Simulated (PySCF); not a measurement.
**[Ta(P5)(CO)2]2+ at several levels of theory**

Computed with PySCF 2.14.0 (density fitting, no spin-orbit coupling) at the geometry relaxed with r2SCAN:

```xyz
10
[Ta(P5)(CO)2]2+ (singlet)
Ta    0.0000   -0.1093   -0.0553
P     0.0000    1.8749    1.2202
P    -1.8802    0.6298    1.7806
P    -1.8214   -1.2839    1.0159
P     1.8214   -1.2839    1.0159
P     1.8802    0.6298    1.7806
C     1.4554   -0.1221   -1.9034
O     2.2038   -0.1066   -2.7398
C    -1.4554   -0.1221   -1.9034
O    -2.2038   -0.1066   -2.7398
```

| level | basis | state | HOMO (eV) | gap (eV) | charge on Ta1 (e) | dipole about the centre of mass (D) | largest force component (eV/Å) |
| --- | --- | --- | --- | --- | --- | --- | --- |
| r2SCAN | Ta def2-SVP with ECP60, P def2-SVP, C def2-SVP, O def2-SVP | singlet | -15.75 | 2.03 | 0.52 | 0.39 | 0.10 |
| PBE0 | the same | singlet | -16.39 | 3.39 | 0.38 | 0.52 | 0.64 |
| r2SCAN | Ta def2-TZVP with ECP60, P def2-TZVP, C def2-TZVP, O def2-TZVP | singlet | -15.45 | 2.00 | 0.88 | 0.12 | 0.40 |

Charges are Mulliken's, which hang on the basis. The relaxation used the grid (50, 194), these runs (75, 302) or, all-electron (x2c bases, spin-free X2C Hamiltonian), (99, 590).

Question: A further run in the first row's basis gives HOMO (eV) -15.74, gap (eV) 2.03, charge on Ta1 (e) 0.76, dipole about the centre of mass (D) 0.53, largest force component (eV/Å) 1.03. Which level was it?
A. CAM-B3LYP
B. M06-L
C. B3LYP

Answer: B. The others give HOMO -16.10 eV (B3LYP); -17.32 eV (CAM-B3LYP).

In the first row's basis the gap widens with exact exchange: 2.0 eV for M06-L, r2SCAN (none); 3.1 to 3.4 eV for B3LYP, PBE0 (a fixed share); 5.4 eV for CAM-B3LYP (rising or full at long range).

On relaxing from the template, bonds within or between ligands changed, so the formula names the start rather than the bonding at the end. No frequency check is given that shows the relaxed geometry to be a minimum.

Time and hardware: 6 timed runs behind this (inputs of 10 atoms) took 12 to 74 s of wall time each (median 18 s), on 4 threads of Arm Neoverse V1. The hosts were shared, so the times are rough.
